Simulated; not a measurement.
**Reading a saddle point**

A first-order saddle point of CH7NZn, closed shell, PBE0-D4/def2-TZVP, with one imaginary mode of 1350i cm⁻¹:

```
10
angstrom
Zn -0.0286 0.0884 -0.0501
H -1.0157 -0.0080 -1.7265
C 0.5357 1.6417 0.9755
H -0.8131 -0.9546 -1.4220
N -0.2634 -1.8312 -0.5253
H 1.0507 2.3560 0.3291
H -0.3345 2.1460 1.4028
H 1.2066 1.3647 1.7909
H 0.5379 -2.3852 -0.8036
H -0.8756 -2.4180 0.0292
```

Computed with an electronic-structure code (basis: def2-TZVPP and def2-QZVPP); correlated methods freeze the cores. The 3s and 3p shells of Cu and Zn are frozen; filled d shells are correlated. Extrapolation: Hartree–Fock as exp(−7.88 √X), correlation as X^−2.97.

(1) Which contacts change along the imaginary mode, and what lies on either side? (Judge from chemistry; the calculation decides.)

(2) Which side is lower, and how far does the saddle lie above each? (An estimate is asked for; the value comes from the calculation.)

No T1 diagnostic of these runs exceeds 0.014.

Results:

(1) Computed: The step is CH₄Zn ([CH3][ZnH]) + NH₃ → CH₅NZn ([CH3][Zn][NH2]) + H₂, with the molecules in contact on both sides. Shortening one way: Zn1–N5, H2–H4; lengthening the same way: Zn1–H2, H4–N5.
```
  pair  one side (Å)  saddle (Å)  other side (Å)
Zn1–N5          2.31        1.99            1.83
 H2–H4          3.10        1.01            0.75
Zn1–H2          1.57        1.95            4.49
 H4–N5          1.01        1.37            2.61
```

(2) By the calculation: The side with Zn1–H2, H4–N5 short is lower by 8.45 kcal/mol; the saddle lies 36.13 kcal/mol above it and 27.68 kcal/mol above the other (CCSD(T) at an estimated basis limit (MP2 extrapolated from triple and quadruple zeta, plus CCSD(T) − MP2 in triple zeta); electronic energies).

The step is the kind of exchange with an N–H group that builds nitride films in atomic layer and chemical vapour deposition.

Labels in which every atom is bracketed show which atoms are joined, not bond orders.

For scale, one of the runs: CCSD(T)/def2-TZVPP, 224 basis functions, launched by `dft run in.yaml --threads 4 --pin off --events-out ev --progress --plain --max-ram 9574MiB`. Hardware: 4 CPU threads of an Arm Neoverse V2, shared host. Wall time 69 s; peak host memory 3.6 GiB.
